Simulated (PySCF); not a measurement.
C₃H₆Cl, charge +1, multiplicity 1. Atoms are numbered in the order given.

```xyz
10

C     -0.0154    -1.2826    -1.0552
C      0.0000     0.0000    -0.3507
C      0.0154     1.2826    -1.0552
Cl     0.0000     0.0000     1.3108
H      1.0555    -1.5187    -1.2575
H     -0.4938    -1.1912    -2.0430
H     -0.4253    -2.1078    -0.4579
H     -1.0555     1.5187    -1.2575
H      0.4253     2.1078    -0.4579
H      0.4938     1.1912    -2.0430
```
Charge +1, spin multiplicity 1.

The structure is a stationary point at B3LYP-D3(BJ)/def2-SVP. The spin state was assumed, not searched. The isomer is the one that the SMILES or the coordinates give; other isomers of the formula were not compared.

Method: PySCF with PBE/def2-TZVP.

ESP charges are fitted to the potential on shells at 1.4 to 2.0 van der Waals radii. Atomic charges (e):

```csv
atom,Löwdin,ESP fit,Mulliken,meta-Löwdin,IAO
C1,-0.23,-0.42,-0.33,-0.36,-0.45
C2,-0.38,0.30,0.17,0.25,0.22
C3,-0.23,-0.42,-0.33,-0.36,-0.45
Cl4,0.74,0.25,0.23,0.27,0.30
H5,0.21,0.24,0.23,0.22,0.25
H6,0.17,0.22,0.20,0.19,0.22
H7,0.17,0.19,0.20,0.19,0.22
H8,0.21,0.24,0.23,0.22,0.25
H9,0.17,0.19,0.20,0.19,0.22
H10,0.17,0.22,0.20,0.19,0.22
```

Computed Mayer and Wiberg (Löwdin basis) orders of the bonds:
```csv
bond,Mayer,Wiberg
C1–C2,1.09,1.43
C2–C3,1.09,1.43
C2–Cl4,1.52,2.05
C1–H5,0.84,0.79
C1–H6,0.92,0.84
C1–H7,0.93,0.86
C3–H8,0.84,0.79
C3–H9,0.93,0.86
C3–H10,0.92,0.84
```
